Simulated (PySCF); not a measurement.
A GIAO shielding run with PySCF 2.14.0 with density-fitted response routines (density fitting, non-relativistic, gas phase) on `C=C[C@H]([SiH3])C[SiH2]C[SiH3]`, C5H16Si3:

```
$ OMP_NUM_THREADS=1 python probes_run.py task.json out

{"job": {"kind": "nmr", "xc": "PBE0", "basis": "pcSseg-1"}, "charge": 0, "multiplicity": 1}
C     -3.364520    -0.262270     1.434994
C     -2.311629    -0.424655     0.652830
C     -1.474019     0.678918     0.109445
Si    -1.889424     0.918697    -1.744447
C      0.018470     0.460592     0.383846
Si     0.827666    -1.125767    -0.283531
C      2.695571    -1.031194     0.061375
Si     3.629749     0.405645    -0.751683
H     -3.686510     0.715796     1.755795
H     -3.951778    -1.093162     1.788032
H     -2.012671    -1.418087     0.346436
H     -1.771846     1.606960     0.616395
H     -0.934808     1.867183    -2.323542
H     -3.246450     1.464200    -1.832405
H     -1.836959    -0.353212    -2.463825
H      0.566523     1.316089    -0.018885
H      0.172122     0.488108     1.467940
H      0.304182    -2.326121     0.390729
H      0.603847    -1.261132    -1.729320
H      2.858600    -0.991843     1.138706
H      3.142839    -1.966859    -0.272654
H      3.204722     1.683994    -0.173913
H      3.374974     0.414833    -2.193776
H      5.069613     0.253053    -0.517519
```

Hardware: 1 thread of an Arm Neoverse N1, shared host. The job also computes population analyses, field gradients.

Q: How large is the calculation?

A: 88 electrons, 237 basis functions and 1298 auxiliary functions.

Q: How long does it take, and how much memory does it need?

A: 110 s of wall time, with 14 SCF cycles and 4 response iterations; peak memory 1.1 GiB. Times on a shared host scatter by some tens of per cent.
